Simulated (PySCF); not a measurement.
The complex [Co(NCH)3]2+ (charge +2) contains Co(II), shell d7. The structure is a model geometry with rigid ligands and bond lengths from ionic radii, not a minimum; coordination trigonal planar, point group D3h, metal–donor distances 1.99 Å.

```
10

Co    0.000    0.000    0.000
N     1.985    0.000    0.000
C     3.135    0.000    0.000
H     4.215    0.000    0.000
N    -0.993    1.719    0.000
C    -1.567    2.715    0.000
H    -2.107    3.650    0.000
N    -0.993   -1.719    0.000
C    -1.567   -2.715    0.000
H    -2.107   -3.650    0.000
```

Method (PySCF 2.14, density fitting): CASSCF(7,5) with orbitals averaged over all microstates of the shell, strongly contracted NEVPT2 on the averaged canonical orbitals; basis x2c-TZVPall on the metal, x2c-SVPall elsewhere; spin-free X2C; gas phase; spin-orbit coupling by state interaction with the mean-field operator over all roots.

(1) Which term lies lowest, and with what spin?

(2) Where do the spin-allowed transitions within the shell lie?

(3) Which is the lowest state of another spin?

(4) What ligand-field parameters describe the result?

(5) What magnetic behaviour follows?

The geometry is a model, and the complex may not exist in this form. NEVPT2 lifts 4A1'' from 3784 to 4566 cm⁻¹; on the d shell alone such lifts tend to overshoot. Gaps between spin states lean to high spin in this active space.

The job took 9.1 s on one thread of Arm Neoverse V2 (shared host), with 147 basis functions, launched as `OMP_NUM_THREADS=1 python lf_run.py task.json out`.

Answers

(1) 4A2' (S = 3/2, orbital degeneracy 1), orbital occupations from the lowest 1.9 1.9 1.0 1.1 1.1, by NEVPT2.

(2) By NEVPT2: 4E'' at 1934 cm⁻¹; 4A1'' at 4566 cm⁻¹; 4A2'' at 4648 cm⁻¹; 4E' at 5204 cm⁻¹; 4E'' at 16620 cm⁻¹ (602 nm); 4A2' at 23952 cm⁻¹ (417 nm). The strongest, at 4566 cm⁻¹, has f = 6.1e-05.

(3) 2E' at 17438 cm⁻¹ by NEVPT2; CASSCF alone puts it at 18770 cm⁻¹ above the same ground state.

(4) At CASSCF level (the NEVPT2 levels don't fit a ligand-field model well): orbital energies 0, 0, 652, 5284, 5284 cm⁻¹; B = 1189 cm⁻¹; C = 4442 cm⁻¹; B over its free-ion value at the same level 0.950; rms of the fit 84 cm⁻¹; ζ = 512 cm⁻¹ (free ion 526).

(5) The ground multiplet can be fitted only roughly by a spin Hamiltonian with S = 3/2, g = 1.952, 2.794, 2.794, D = 68.39 cm⁻¹, E/|D| = 0.00 (spin-orbit part alone); the lowest levels hold 92 % of the spin-free ground state. μeff is 5.19 μB at 300 K and 4.17 μB at 10 K; the spin-only value is 3.88 μB.
